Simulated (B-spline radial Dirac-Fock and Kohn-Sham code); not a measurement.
**Magnetic form factor of the 4f shell of Ra⁴¹⁺**

System: radium as Ra⁴¹⁺ in the configuration [Kr] 4d10 4f1.

Input file task.json (cfg lists n, l and occupation; rrms is the nuclear radius in fm):

```json
{"items": [{
  "Z": 88,
  "q": 41,
  "cfg": [[1, 0, 2], [2, 0, 2], [2, 1, 6], [3, 0, 2], [3, 1, 6], [3, 2, 10], [4, 0, 2], [4, 1, 6], [4, 2, 10], [4, 3, 1]],
  "A": 226,
  "rrms": 5.7211,
  "do": ["scatter"],
  "s": [0.0, 0.09, 0.11, 0.13, 0.16, 0.19, 0.23, 0.28, 0.34, 0.41, 0.49, 0.59, 0.72, 0.87, 1.04, 1.26, 1.52, 1.83, 2.21, 2.67, 3.22, 3.88, 4.68],
  "pz": [0, 0.1, 0.2, 0.3, 0.4, 0.5, 0.6, 0.8, 1.0, 1.2, 1.4, 1.6, 1.8, 2.0, 2.5, 3.0, 4.0, 5.0, 7.0, 10.0, 15.0, 20.0, 30.0, 40.0, 60.0, 100.0],
  "hv_scatter": [2000, 5000, 8047.8, 10000, 17479.3, 30000, 50000, 1000000]
}]}
```

Command: `python xray_run.py task.json out`

These are calculated numbers from a radial finite-basis atomic code; the model is Dirac-Fock orbitals of the configuration average with a finite nucleus. ⟨j_K⟩ is the integral of the 4f radial density with the spherical Bessel function j_K(4πsr), s = sin θ/λ.

Hund's rules give S = 1/2, L = 3, J = 5/2 for 4f1, so g = 0.857, and the dipole approximation is F = ⟨j0⟩ + C₂⟨j2⟩ with C₂ = (2 − g)/g = 1.333.

```
s (Å⁻¹)    ⟨j0⟩    ⟨j2⟩    ⟨j4⟩    ⟨j6⟩  F (dipole)
      0  1.0000  0.0000  0.0000  0.0000      1.0000
   0.09  0.9931  0.0028  0.0000  0.0000      0.9968
   0.11  0.9897  0.0041  0.0000  0.0000      0.9952
   0.13  0.9856  0.0057  0.0000  0.0000      0.9933
   0.16  0.9783  0.0086  0.0000  0.0000      0.9898
   0.19  0.9695  0.0121  0.0001  0.0000      0.9857
   0.23  0.9556  0.0176  0.0001  0.0000      0.9791
   0.28  0.9349  0.0257  0.0003  0.0000      0.9691
   0.34  0.9054  0.0371  0.0006  0.0000      0.9548
   0.41  0.8653  0.0523  0.0011  0.0000      0.9350
   0.49  0.8130  0.0717  0.0022  0.0000      0.9086
   0.59  0.7400  0.0978  0.0045  0.0001      0.8703
   0.72  0.6370  0.1323  0.0091  0.0004      0.8134
   0.87  0.5145  0.1693  0.0171  0.0011      0.7402
   1.04  0.3812  0.2028  0.0297  0.0026      0.6516
   1.26  0.2313  0.2279  0.0501  0.0065      0.5351
   1.52  0.0993  0.2298  0.0761  0.0144      0.4057
```

Radial moments of the shell: ⟨r²⟩ = 0.1163, ⟨r⁴⟩ = 0.02138, ⟨r⁶⟩ = 0.005722 in powers of bohr.
